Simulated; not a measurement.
Species: Ga. Configuration: [Ar] 3d9.75 4s2 4p1.25 (fractional occupations, a model configuration). All-electron calculation, scalar-relativistic Kohn-Sham, OLYP, spin-polarised, spherical densities, finite nucleus; open shells are filled with parallel spins first; Fermi nuclear charge, rms radius 3.9973 fm. Program: a radial shooting solver on a logarithmic mesh with Libxc functionals.

Radial electron density D(r) = 4 pi r^2 rho(r):

r (bohr),D(r) (e/bohr),spin D(r)
0.001615,0.7161,-0.0000127
0.002154,1.214,-0.0000214
0.002873,2.034,-0.0000357
0.003801,3.314,-0.0000574
0.00507,5.368,-0.0000911
0.006762,8.471,-0.000138
0.009019,12.91,-0.000194
0.01193,18.61,-0.000235
0.01592,25.53,-0.000198
0.02123,32.36,0.0000844
0.02831,37.07,0.000953
0.03776,37.69,0.00300
0.04997,34.38,0.00687
0.06664,30.73,0.0133
0.08889,32.40,0.0216
0.1186,39.80,0.0304
0.1569,43.95,0.0422
0.2092,36.64,0.0753
0.279,24.30,0.159
0.3722,21.60,0.285
0.4964,26.24,0.361
0.6568,24.25,0.304
0.876,14.62,0.182
1.168,6.407,0.154
1.558,2.934,0.271
2.062,1.837,0.420
2.75,1.118,0.437
3.668,0.5065,0.278
4.892,0.1614,0.113
6.525,0.03771,0.0327
8.633,0.006408,0.00620
11.51,0.0005099,0.000508

D(r) has 3 maxima, at r = 0.0340, 0.153, 0.542 bohr, and minima at 0.0722, 0.341 bohr, inside which lie 2.09, 10.92 electrons.

Run time: the calculation behind this took 0.22 s of wall time on one thread (processor not recorded).
